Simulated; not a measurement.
The radium ion Ra+, 87 electrons, occupied as [Xe] 4f14 5d10 6s1 6p6 7s1 6d1 (not the ground configuration).

All-electron calculation, Dirac Kohn-Sham, AM05, spin-unpolarised, spherical densities, finite nucleus; open shells fill j = l - 1/2 first; Fermi nuclear charge, rms radius 5.7211 fm. Program: a radial shooting solver on a logarithmic mesh with Libxc functionals.

Energy parts (eV):
part                       energy
total                  -680963.38
kinetic                 814569.84
electron-nucleus      -1740114.74
Hartree                 256248.49
exchange-correlation    -11666.98

Orbitals (lengths in bohr, moments of r in powers of bohr; <r^-3> diverges for s and p1/2):
orbital,occ.,eigenvalue (eV),<r^2>,<r>,<r^-3>
1s1/2,2,-103837.7,0.0002968,0.01458,-
2s1/2,2,-19075.53,0.004403,0.06049,-
2p1/2,2,-18384.46,0.003058,0.04923,-
2p3/2,4,-15313.15,0.004229,0.05891,30060
3s1/2,2,-4738.474,0.02848,0.1573,-
3p1/2,2,-4421.175,0.02567,0.1481,-
3p3/2,4,-3722.182,0.03187,0.1656,7310
3d3/2,4,-3205.065,0.02406,0.1432,1295
3d5/2,6,-3059.967,0.02572,0.1484,1022
4s1/2,2,-1169.238,0.1337,0.3440,-
4p1/2,2,-1027.790,0.1341,0.3431,-
4p3/2,4,-849.6062,0.1631,0.3788,1877
4d3/2,4,-620.1983,0.1648,0.3780,308.4
4d5/2,6,-587.0783,0.1743,0.3890,237.0
4f5/2,6,-286.4785,0.1749,0.3850,56.34
4f7/2,8,-278.2415,0.1799,0.3906,53.00
5s1/2,2,-251.4002,0.5996,0.7321,-
5p1/2,2,-198.5798,0.6617,0.7673,-
5p3/2,4,-159.2344,0.8090,0.8487,412.0
5d3/2,4,-82.2537,1.084,0.9758,53.26
5d5/2,6,-76.6395,1.153,1.006,40.33
6s1/2,1,-43.6510,3.053,1.653,-
6p1/2,2,-29.2380,3.916,1.867,-
6p3/2,4,-23.1160,4.960,2.100,62.36
6d3/2,1,-7.5416,11.82,3.200,4.162
6d5/2,0,-7.1112,12.79,3.328,3.072
7s1/2,1,-8.4241,18.69,4.090,-

The highest occupied level is 6d3/2 at -7.542 eV. The density falls to 0.001 e/bohr^3 at r = 4.98 bohr. The electron density at the nucleus is 4.421e+06 e/bohr^3. Summed over all electrons, <r^2> = 84.15 bohr^2, which gives a Langevin (diamagnetic) susceptibility term of -66.6 x 10^-6 cm^3/mol.

Cost: the calculation behind this took 0.22 s (wall time) on one thread (processor not recorded).
